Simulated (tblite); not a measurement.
Parent: `[F:1][C:2]([F:3])([Cl:4])[C@H:5]1[CH2:6][O:7]1` with F1–C2–C5–C6 -167°, C3H3ClF2O.

Structures optimised with GFN2-xTB, isolated species. One conformer each, not checked by frequencies here.

```tsv
coordinate of the parent	value
F1–C2	1.345 Å
C2–F3	1.352 Å
C2–Cl4	1.776 Å
C2–C5	1.517 Å
C5–C6	1.465 Å
C6–O7	1.396 Å
C5–O7	1.384 Å
F1–C2–F3	105.3°
F1–C2–Cl4	108.8°
F1–C2–C5	110.9°
F3–C2–Cl4	108.8°
F3–C2–C5	109.8°
Cl4–C2–C5	112.9°
C2–C5–C6	120.4°
C2–C5–O7	118.2°
C6–C5–O7	58.6°
C5–C6–O7	57.8°
C5–O7–C6	63.6°
```

How does the shared frame change in `[F:1][CH2:2][C@@:3]([F:4])([Cl:5])[C@H:6]1[CH2:7][O:8]1` with F1–C2–C3–F4 -168°, C2–C3–C6–C7 -49°, C4H5ClF2O? Atoms pair as F1 = F4, C2 = C3, Cl4 = Cl5, C5 = C6, C6 = C7, O7 = O8 (parent first).

| parent | relative | value in the relative | change |
| --- | --- | --- | --- |
| F1–C2 | F4–C3 | 1.370 Å | +0.025 |
| C2–Cl4 | C3–Cl5 | 1.793 Å | +0.017 |
| C2–C5 | C3–C6 | 1.517 Å | 0.000 |
| C5–C6 | C6–C7 | 1.464 Å | -0.001 |
| C6–O7 | C7–O8 | 1.399 Å | +0.003 |
| C5–O7 | C6–O8 | 1.390 Å | +0.006 |
| F1–C2–Cl4 | F4–C3–Cl5 | 106.8° | -2.0 |
| F1–C2–C5 | F4–C3–C6 | 108.4° | -2.5 |
| Cl4–C2–C5 | Cl5–C3–C6 | 108.6° | -4.3 |
| C2–C5–C6 | C3–C6–C7 | 121.9° | +1.5 |
| C2–C5–O7 | C3–C6–O8 | 117.9° | -0.3 |
| C6–C5–O7 | C7–C6–O8 | 58.6° | 0.0 |
| C5–C6–O7 | C6–C7–O8 | 58.0° | +0.2 |
| C5–O7–C6 | C6–O8–C7 | 63.3° | -0.3 |

Of the parent's bonds, F1–C2 changes most (+0.025 Å). Bonds of the relative outside the shared frame: F1–C2 1.362, C2–C3 1.530 Å. Point group C1 → C1.

How does the shared frame change in `[F:1][C:2]([Cl:3])([Cl:4])[C@@H:5]1[CH2:6][O:7]1` with F1–C2–C5–C6 166°, C3H3Cl2FO? Atoms pair as F1 = F1, C2 = C2, Cl4 = Cl3, C5 = C5, C6 = C6, O7 = O7 (parent first).

```tsv
parent	relative	value in the relative	change
F1–C2	F1–C2	1.352 Å	+0.007
C2–Cl4	C2–Cl3	1.770 Å	-0.006
C2–C5	C2–C5	1.515 Å	-0.002
C5–C6	C5–C6	1.464 Å	-0.001
C6–O7	C6–O7	1.396 Å	0.000
C5–O7	C5–O7	1.385 Å	+0.001
F1–C2–Cl4	F1–C2–Cl3	108.1°	-0.7
F1–C2–C5	F1–C2–C5	110.1°	-0.8
Cl4–C2–C5	Cl3–C2–C5	112.5°	-0.4
C2–C5–C6	C2–C5–C6	121.0°	+0.6
C2–C5–O7	C2–C5–O7	118.2°	0.0
C6–C5–O7	C6–C5–O7	58.6°	0.0
C5–C6–O7	C5–C6–O7	57.9°	+0.1
C5–O7–C6	C5–O7–C6	63.5°	-0.1
```

Of the parent's bonds, F1–C2 and C2–Cl4 change most and about equally (-0.006 to +0.007 Å). Bonds of the relative outside the shared frame: C2–Cl4 1.787 Å. Point group C1 → C1.

These are computed values.

Cost: 3 timed runs behind this (GFN2-xTB geometry optimisation; inputs of 10 to 13 atoms) took 0.35 to 0.74 s of wall time each, on one thread of Arm Neoverse N1. The hosts were shared with other jobs.
